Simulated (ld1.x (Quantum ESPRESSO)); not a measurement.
## Pseudopotential generation for Tm: PAW, PBEsol, scalar-relativistic.

Input for ld1.x (Quantum ESPRESSO) 7.5:

```
&input
   title='Tm', zed=69., rel=1, dft='PBESOL', iswitch=3,
   config='[Xe] 4f13 5d0 6s2 6p0',
   nld=4, rlderiv=2.90, eminld=-15.0, emaxld=5.0, deld=0.04
 /
 &inputp
   pseudotype=3, lpaw=.true., tm=.true., lloc=-2, rcloc=0.95,
   nlcc=.true., new_core_ps=.true.,
   which_augfun='GAUSS', rmatch_augfun=0.65,
   file_pseudopw='Tm.UPF', file_wfcaegen='ae.wfc', file_wfcncgen='nc.wfc', file_beta='beta', file_chi='chi', file_wfcusgen='us.wfc'
 /
8
5S  1  0   2.00   0.00  1.60  1.75  0.0
6S  2  0   2.00   0.00  1.60  1.75  0.0
5P  2  1   6.00   0.00  2.25  2.65  0.0
6P  3  1   0.00   0.00  2.25  2.65  0.0
4D  3  2  10.00   0.00  0.80  0.90  0.0
5D  4  2   0.00   0.00  0.80  0.90  0.0
4F  4  3  13.00   0.00  1.20  1.40  0.0
4F  4  3   0.00   2.10  1.20  1.40  0.0
 &test
   configts(1)='4d10 4f13 5s2 5p6 5d0 6s2 6p0'
 /
```

Command:

```bash
ld1.x < Tm.in > Tm.out
```

Output (shortened: banner, matrices, multipoles, cross overlaps and the repeated all-electron block are left out):

```
Program LD1 v.7.5
     --------------------------- All-electron run ----------------------------

     Tm
     scalar relativistic calculation

     atomic number is 69.00
     dft =PBESOL   lsd =0 sic =0 latt =0  beta=0.20 tr2=1.0E-14
     Exchange-correlation= PBESOL
                           (   1   4  10   8   0   0   0)
     mesh =1269 r(mesh) = 101.07810 a.u. xmin = -7.00 dx = 0.01250
     1 Ry =  13.60569312 eV, c = 137.03599908

     n l     nl                  e(Ry)          e(Ha)          e(eV)
     1 0     1S 1( 2.00)     -4356.1639     -2178.0819    -59268.6290
     2 0     2S 1( 2.00)      -734.9716      -367.4858     -9999.7985
     2 1     2P 1( 6.00)      -648.9680      -324.4840     -8829.6601
     3 0     3S 1( 2.00)      -165.1639       -82.5819     -2247.1691
     3 1     3P 1( 6.00)      -139.1267       -69.5634     -1892.9157
     4 0     4S 1( 2.00)       -32.5141       -16.2571      -442.3770
     4 1     4P 1( 6.00)       -23.9586       -11.9793      -325.9733
     3 2     3D 1(10.00)      -106.9820       -53.4910     -1455.5644
     5 0     5S 1( 2.00)        -3.9264        -1.9632       -53.4213
     5 1     5P 1( 6.00)        -1.9798        -0.9899       -26.9362
     4 2     4D 1(10.00)       -12.6034        -6.3017      -171.4787
     4 3     4F 1(13.00)        -0.2306        -0.1153        -3.1375
     5 2     5D 1( 0.00)        -0.0590        -0.0295        -0.8029
     6 0     6S 1( 2.00)        -0.2860        -0.1430        -3.8919
     6 1     6P 1( 0.00)        -0.0808        -0.0404        -1.0987

     final scf error:  2.9E-15 reached in  34 iterations

     Etot =  -27126.386792 Ry,  -13563.193396 Ha, -369073.294223 eV

     Ekin =   29486.387552 Ry,   14743.193776 Ha,  401182.740336 eV
     Encl =  -66686.233853 Ry,  -33343.116926 Ha, -907312.433327 eV
     Eh   =   10635.161712 Ry,    5317.580856 Ha,  144698.746560 eV
     Exc  =    -561.702202 Ry,    -280.851101 Ha,   -7642.347793 eV

     normalization and overlap integrals

     s(1S/1S) =  1.000000  <r> =   0.0200  <r2> =    0.0005  r(max) =   0.0126
     s(2S/2S) =  1.000000  <r> =   0.0849  <r2> =    0.0085  r(max) =   0.0718
     s(2P/2P) =  1.000000  <r> =   0.0754  <r2> =    0.0069  r(max) =   0.0588
     s(3S/3S) =  1.000000  <r> =   0.2210  <r2> =    0.0558  r(max) =   0.2026
     s(3P/3P) =  1.000000  <r> =   0.2204  <r2> =    0.0563  r(max) =   0.2001
     s(4S/4S) =  1.000000  <r> =   0.4979  <r2> =    0.2800  r(max) =   0.4623
     s(4P/4P) =  1.000000  <r> =   0.5286  <r2> =    0.3180  r(max) =   0.4860
     s(3D/3D) =  1.000000  <r> =   0.1999  <r2> =    0.0469  r(max) =   0.1638
     s(5S/5S) =  1.000000  <r> =   1.2301  <r2> =    1.7066  r(max) =   1.0952
     s(5P/5P) =  1.000000  <r> =   1.4734  <r2> =    2.4817  r(max) =   1.2566
     s(4D/4D) =  1.000000  <r> =   0.5718  <r2> =    0.3798  r(max) =   0.4983
     s(4F/4F) =  1.000001  <r> =   0.8111  <r2> =    0.9287  r(max) =   0.4983
     s(5D/5D) =  1.000000  <r> =   3.7196  <r2> =   18.3534  r(max) =   2.0978
     s(6S/6S) =  1.000000  <r> =   3.9540  <r2> =   17.8552  r(max) =   3.3314
     s(6P/6P) =  1.000000  <r> =   5.8078  <r2> =   39.2421  r(max) =   4.6688

     ------------------------ End of All-electron run ------------------------

     --------------------- Generating PAW atomic setup --------------------

      Generating local potential from pseudized AE potential:
      Matching radius rcloc =   0.9500
      Enforcing V''(0)=0 (lloc=-2)

      Local pseudo, rcloc= 0.943 Estimated cut-off energy=    35.76 Ry

      Computing core charge for nlcc:

       r > 0.32 : true rho core
      Core charge pseudized with two Bessel functions
      Integrated core pseudo-charge :  26.91
      Wfc-us  5S rcutus= 1.761  Estimated cut-off energy=    17.17 Ry
      Wfc-us  6S rcutus= 1.761  Estimated cut-off energy=    32.97 Ry
      Wfc-us  5P rcutus= 2.627  Estimated cut-off energy=    12.56 Ry
      Wfc-us  6P rcutus= 2.627  Estimated cut-off energy=    23.55 Ry
      Wfc-us  4D rcutus= 0.897  Estimated cut-off energy=   151.01 Ry
      Wfc-us  5D rcutus= 0.897  Estimated cut-off energy=   262.57 Ry
      Wfc-us  4F rcutus= 1.406  Estimated cut-off energy=    80.66 Ry
      Wfc-us  4F rcutus= 1.406  Estimated cut-off energy=   138.21 Ry

     Required augmentation: GAUSS   radius:    0.650000
     Message from routine us2paw:
     GAUSS augmentation functions are ususally harder than BESSEL; use BESSEL instead unless you have discontinuity in local potential

     Estimated PAW energy =-1656.755605 Ryd

     ------------------- End of pseudopotential generation -------------------

     Computing logarithmic derivative in   2.88540
     Computing logarithmic derivative in   2.88540
     Computing the partial wave expansion
     R is outside the sphere for l=    0 j= 0.00
     R is outside the sphere for l=    0 j= 0.00
     R is outside the sphere for l=    1 j= 0.00
     R is outside the sphere for l=    1 j= 0.00
     R is outside the sphere for l=    2 j= 0.00
     R is outside the sphere for l=    2 j= 0.00
     R is outside the sphere for l=    3 j= 0.00
     R is outside the sphere for l=    3 j= 0.00

     ---------------------- Testing the pseudopotential ----------------------

     Tm
     scalar relativistic calculation

     atomic number is 69.00   valence charge is 33.00
     dft = SLA  PW   PSX  PSC   lsd =0 sic =0 latt =0  beta=0.20 tr2=1.0E-14
     mesh =1269 r(mesh) = 101.07810 xmin = -7.00 dx = 0.01250

     n l     nl             e AE (Ry)        e PS (Ry)    De AE-PS (Ry)
     3 2     4D   1(10.00)      -12.60345      -12.60403        0.00058
     4 3     4F   1(13.00)       -0.23060       -0.23094        0.00034
     1 0     5S   1( 2.00)       -3.92639       -3.92711        0.00072
     2 1     5P   1( 6.00)       -1.97978       -1.98013        0.00035
     4 2     5D   1( 0.00)       -0.05901       -0.05908        0.00007
     2 0     6S   1( 2.00)       -0.28605       -0.28614        0.00009
     3 1     6P   1( 0.00)       -0.08075       -0.08084        0.00009

     eps = 3.7E-16  iter = 23

     Etot =  -27126.386792 Ry,  -13563.193396 Ha, -369073.294223 eV
     Etotps = -1656.755832 Ry,    -828.377916 Ha,  -22541.311427 eV

     Ekin =    1663.223261 Ry,     831.611631 Ha,   22629.305287 eV
     Encl =   -3831.418921 Ry,   -1915.709460 Ha,  -52129.110063 eV
     Ehrt =    1073.141525 Ry,     536.570762 Ha,   14600.834266 eV
     Ecxc =    -561.701697 Ry,    -280.850849 Ha,   -7642.340917 eV
     (Ecc =    -190.505588 Ry,     -95.252794 Ha,   -2591.960562 eV)

     ---------------------- End of pseudopotential test ----------------------
```

The ghost test of this file was not conclusive. Its overlap operator is not positive definite in a basis up to 400 Ry (lowest eigenvalue p -0.75), so the file is unfit for use: the generalised eigenproblem breaks down once the basis is large enough, and its test numbers describe a broken file.

Generation and configuration tests took about 3.6 s on one core of a shared server CPU.

Transferability test of the new file with ld1.x, input:

```
&input
   title='Tm', zed=69., rel=1, dft='PBESOL', iswitch=2,
   config='[Xe] 4f13 5d0 6s2 6p0'
 /
 &test
   file_pseudo='Tm.UPF', nconf=8,
   configts(1)='4d10 4f13 5s2 5p6 5d0 6s2 6p0',
   configts(2)='4d10 4f13 5s2 5p6 5d0 6s1 6p0',
   configts(3)='4d10 4f13 5s2 5p6 5d0 6s0 6p0',
   configts(4)='4d10 4f12 5s2 5p6 5d0 6s0 6p0',
   configts(5)='4d9 4f13 5s2 5p6 5d0 6s2 6p0',
   configts(6)='4d10 4f14 5s2 5p6 5d0 6s0 6p0',
   configts(7)='4d10 4f12 5s2 5p6 5d0 6s2 6p0',
   configts(8)='4d10 4f11 5s2 5p6 5d0 6s0 6p0'
 /
```

```bash
ld1.x < Tm.test.in > Tm.test.out
```

Pseudopotential blocks of its output, shortened (energy terms left out):

```
     ---------------------- Testing the pseudopotential ----------------------

     n l     nl             e AE (Ry)        e PS (Ry)    De AE-PS (Ry)
     3 2     4D   1(10.00)      -12.60345      -12.60403        0.00058
     4 3     4F   1(13.00)       -0.23060       -0.23094        0.00034
     1 0     5S   1( 2.00)       -3.92639       -3.92711        0.00072
     2 1     5P   1( 6.00)       -1.97978       -1.98013        0.00035
     4 2     5D   1( 0.00)       -0.05901       -0.05908        0.00007
     2 0     6S   1( 2.00)       -0.28605       -0.28614        0.00009
     3 1     6P   1( 0.00)       -0.08075       -0.08084        0.00009

     eps = 9.6E-15  iter = 22

     Etot =  -27126.386792 Ry,  -13563.193396 Ha, -369073.294223 eV
     Etotps = -1656.755832 Ry,    -828.377916 Ha,  -22541.311428 eV

     ---------------------- End of pseudopotential test ----------------------
```

The test run then stopped with an error in new_paw_hamiltonian: “negative rho”.
